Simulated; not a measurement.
Program: an electronic-structure code. Geometries: PBE0-D4/def2-TZVP. ΔE: electronic, gas phase. CCSD(T)/CBS adds triple-zeta CCSD(T) − MP2 to the extrapolated MP2 energy (def2 sets, frozen cores). Functionals use def2-TZVPP. For Se outer-core shells are correlated without core-valence functions, which leaves a few kJ/mol of doubt a bond. Scalar relativity is left out up to krypton. One conformer a species, not always the lowest.

`C[O][AlH][SeH]` + `CC=C=N` → `CC([SeH])=C=N` + `C[O][AlH2]`  (formal exchange of groups at the Se–Al bond)

```tsv
level	ΔE (kJ/mol)
ωB97M-V	163.2
HF/CBS(def2)	174.1
```

**Question.** What does CCSD(T)/CBS give? (Estimate.)

**Answer.** The calculation gave: +166.2 kJ/mol. The listed levels differ from it by -3.0, 7.9 kJ/mol.

Largest T1 diagnostic among the species: 0.013.

From PBE to PBE0 (25 % exact exchange), in def2-TZVPP and without D4, ΔE moves by +6.3 kJ/mol. The D4 term adds −4.5 kJ/mol with B3LYP and −2.2 kJ/mol with PBE0; it sums over pairs of atoms, weighted by their polarisabilities, and B3LYP, whose exchange is more repulsive, gets the larger term. In def2-TZVPP, CCSD(T) changes the Hartree–Fock value by −14.8 kJ/mol (the triples alone add −3.2 kJ/mol) and MP2 changes it by −17.9 kJ/mol.

B3LYP here is the variant with VWN-RPA as its local correlation; programs differ in this.

CCSD(T)/CBS has its own doubt, a few kJ/mol and more with outer-core shells, so smaller differences from it don't rank the levels.

Wall times of runs on species here (8 to 10 atoms): PBE0-D4/def2-TZVPP single point (4 runs), 0.9 to 2.5 s each; wB97M-V/def2-TZVPP single point (4 runs), 3.4 to 10 s each; PBE0-D4/def2-TZVP relaxation (4 runs), 7 to 33 s each; PBE0-D4/def2-TZVP vibrational analysis (2 runs), 27 s to 1.7 min each. They ran on 2 to 4 threads of various Arm Neoverse and Intel Xeon processors. The hosts were shared with other jobs. The program was a development build.
